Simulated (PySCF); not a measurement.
B(H)(OMe)(PH2) (CH6BOP), SMILES COBP. Heavy atoms are numbered as in [BH:1]([O:3][CH3:4])[PH2:8]. Hydrogens are named by the atom that carries them.

Geometry optimised at B3LYP-D3(BJ)/def2-SVP. One conformer was computed; it need not be the lowest.

Computed with r2SCAN/def2-TZVP in PySCF.

ESP charges are fitted to the potential on shells at 1.4 to 2.0 van der Waals radii. Atomic charges (e), one atom of each kind:

```csv
atom,meta-Löwdin,IAO,ESP fit
B1 (BH),0.08,…,0.34
H on B1,0.01,0.00,-0.10
O3,-0.33,…,-0.26
C4 (CH3),-0.12,-0.21,-0.29
H on C4,0.11,0.14,0.16
P8 (PH2),-0.05,0.02,-0.30
H on P8,0.03,…,0.09
```

Task: Complete the blanks. (The exact figures need the calculation; the answer reports its results.)

Result: 
- B1 (BH), IAO: 0.08
- O3, IAO: -0.35
- H on P8, IAO: 0.01

Task: Give the Mayer and Wiberg (Löwdin basis) orders of the bonds. (An estimate is asked for; the answer gives what the named calculation found.)

Result: 
```csv
bond,Mayer,Wiberg
B1–O3,1.33,1.98
O3–C4,0.89,1.39
B1–P8,1.12,1.56
```
